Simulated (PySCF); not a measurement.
Predicted microwave data (PySCF, PBE0-D3(BJ)/def2-SVP geometry optimisation, gas phase) for one isomer of C5H10Si:

- Rotational constants: A = 5021, B = 1640, C = 1393 MHz
- Dipole components: |μa| = 0.10 D, |μb| = 0.77 D, |μc| = 0.36 D
- Inertial defect: -46.07 u·Å²
- κ: -0.86

Question: Which candidate fits, each taken in the one conformer that was computed?
A. `C#C[Si](C)(C)C` (Si(CCH)Me3)
B. `[CH2:1]=[CH:2][CH:3]1[CH2:4][SiH2:5][CH2:6]1` with C1–C2–C3–C4 125°, C2–C3–C4–Si5 98°, C3–C4–Si5–C6 16°, C4–Si5–C6–C3 -16°, C2–C3–C6–Si5 -98°
C. `[CH2:1]=[CH:2][SiH2:3][C:4](=[CH2:5])[CH3:6]` with C1–C2–Si3–C4 -115°, C2–Si3–C4–C5 -120°
D. `[CH2:1]1[CH2:2][CH:3]1[SiH:4]1[CH2:5][CH2:6]1` with C2–C3–Si4–C5 180°
E. `[CH2:1]=[CH:2][C:3](=[CH2:4])[CH2:5][SiH3:6]` with C1–C2–C3–C4 -179°, C2–C3–C5–Si6 82°

Answer: C. It is C=C[SiH2]C(=C)C, an asymmetric top, point group C1. The candidates at the same level (rigid rotor, commonest isotopes):

```json
{"SMILES": "C1CC1[SiH]1CC1", "A (MHz)": "7985", "B (MHz)": "1568", "C (MHz)": "1486", "μa (D)": "0.87", "μb (D)": "0.01", "μc (D)": "0.39", "Δ (u·Å²)": "-45.37", "point group": "near Cs", "rotor": "near-prolate asymmetric top"}
{"SMILES": "C=CC(=C)C[SiH3]", "A (MHz)": "3605", "B (MHz)": "2072", "C (MHz)": "1485", "μa (D)": "0.30", "μb (D)": "0.09", "μc (D)": "0.41", "Δ (u·Å²)": "-43.68", "point group": "C1", "rotor": "asymmetric top"}
{"SMILES": "C#C[Si](C)(C)C", "A (MHz)": "3121", "B (MHz)": "1940", "C (MHz)": "1938", "μa (D)": "0.45", "μb (D)": "0.01", "μc (D)": "0.01", "Δ (u·Å²)": "-161.72", "point group": "near C3v", "rotor": "–"}
{"SMILES": "C=C[SiH2]C(=C)C", "A (MHz)": "5021", "B (MHz)": "1640", "C (MHz)": "1393", "μa (D)": "0.10", "μb (D)": "0.77", "μc (D)": "0.36", "Δ (u·Å²)": "-46.07", "point group": "C1", "rotor": "asymmetric top"}
{"SMILES": "C=CC1C[SiH2]C1", "A (MHz)": "6369", "B (MHz)": "1759", "C (MHz)": "1663", "μa (D)": "0.01", "μb (D)": "0.00", "μc (D)": "0.45", "Δ (u·Å²)": "-62.88", "point group": "Cs", "rotor": "near-prolate asymmetric top"}
```

`C=CC1C[SiH2]C1` has A 27 % too high; `C#C[Si](C)(C)C` has C 39 % too high; `C=CC(=C)C[SiH3]` has A 28 % too low; `C1CC1[SiH]1CC1` has A 59 % too high. No structure here is proved a minimum.

Cost: 5 timed runs behind this (PBE0-D3(BJ)/def2-SVP geometry optimisation; inputs of 16 atoms) needed 43 s to 2.1 min of wall time each (median 45 s), on one thread of Intel Xeon at 2.5 GHz (where recorded). Some hosts were shared with other jobs.
